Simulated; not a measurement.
Here is a job for the program.
Input:
```yaml
crystal:
  periodic: [false, false, false]
  atoms:
    - {symbol: O, position_ang: [0.00000000, 0.00000000, 0.00000000]}
basis:
  gaussian:
    orbitals: aug-cc-pVDZ
hamiltonian:
  xc: hf
total_charge: 1
magnetization: {spin_polarized: true, initial_magnetization: 3}
```

Q: Give the total energy at the level HF/aug-cc-pVDZ run with an electronic-structure code.

A: -74.3535 Eh

Q: Give the <S^2> at the level HF/aug-cc-pVDZ.

A: 3.755
